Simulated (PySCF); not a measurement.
# Telling isomers of C9H6O3 apart by NMR

PySCF 2.14.0 with density-fitted response routines calculation with GIAO PBE0/pcSseg-1 shieldings and GFN2-xTB geometry; in vacuum, one averaged value for each set of equivalent atoms, relativity neglected, one conformer.

Scale: $^{1}$H and $^{13}$C vs TMS (reference shieldings calculated alike). Where no couplings were computed, multiplicities follow the n + 1 count of equivalent neighbours, and m marks all less simple cases (inequivalent or close neighbours, rings, F or P nearby). Shifts are as computed. Against solution values, carbons near 30 ppm lie about +3 ppm off and those near 130 ppm about +5 ppm. Of 1211 compounds with measured shifts, 218 miss one by over three times the rms of a fit or turn the order of signals round; such compounds aren't used in these exercises.

(1) Tabulate the signals of `C#CC1=CC(=O)C=C(OC)C1=O`, `Cc1ccc2c(c1)C(=O)OC2=O` and their relative energies.

(2) What is the quickest way to tell C#CC1=CC(=O)C=C(OC)C1=O from Cc1ccc2c(c1)C(=O)OC2=O?

## Answers

(1) 
```tsv
SMILES	carbon types	δC	δH	E rel. (kcal/mol)
C#CC1=CC(=O)C=C(OC)C1=O	5×C 3×CH 1×CH3	191.9, 188.0, 161.9, 144.7, 131.8, 120.6, 103.8, 82.0, 61.9	6.91 (s, 1H), 6.32 (s, 1H), 4.46 (s, 3H), 3.43 (s, 1H)	103.5
Cc1ccc2c(c1)C(=O)OC2=O	5×C 3×CH 1×CH3	169.7, 169.3, 152.7, 140.6, 138.6, 135.1, 132.1, 132.0, 24.6	8.22 (d, 1H), 8.14 (s, 1H), 7.89 (d, 1H), 2.72 (s, 3H)	0.0
```

Energies are electronic energies at PBE0/pcSseg-1 on these geometries, without zero-point or thermal terms, each for the one conformer computed, which needn't be the lowest.

(2) Both give the same number of carbon signals, with the same numbers of each carbon type, so the positions decide. The first has an alkyne carbon (C) at 82.0 ppm, the second a methyl carbon on an aromatic ring (CH3) at 24.6 ppm. Their most deshielded carbons lie at 191.9 and 169.7 ppm. In the proton spectra the most deshielded non-exchanging signals are 6.91 (s, 1H) and 8.22 (d, 1H).

Cost: of two timed runs behind this (PBE0/pcSseg-1 NMR shielding; inputs of 18 atoms), the shorter needed 41 s of wall time and the longer 70 s, on one thread (processor not recorded).
